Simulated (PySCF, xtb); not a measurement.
Ga(F)2(OH)(NH3) (F₂GaH₄NO), SMILES N.[OH][Ga]([F])[F] (of its parts, which are bonded in the computed structure), neutral, multiplicity 1.

GFN2-xTB (xtb) at its own geometry gives an orbital gap of 6.15 eV and a dipole moment of 5.88 D.

The structure is a stationary point at PBE0-D3(BJ)/def2-SVP. The structure was generated by enumeration; whether it is a known compound was not checked. One conformer was computed; it need not be the lowest.

Question: What does PBE0/def2-TZVP (PySCF) give? (Estimate from the structure and the level; the computed values follow.)

Answer: gap 8.03 eV (levels -8.51 and -0.48 eV), dipole 4.98 D.
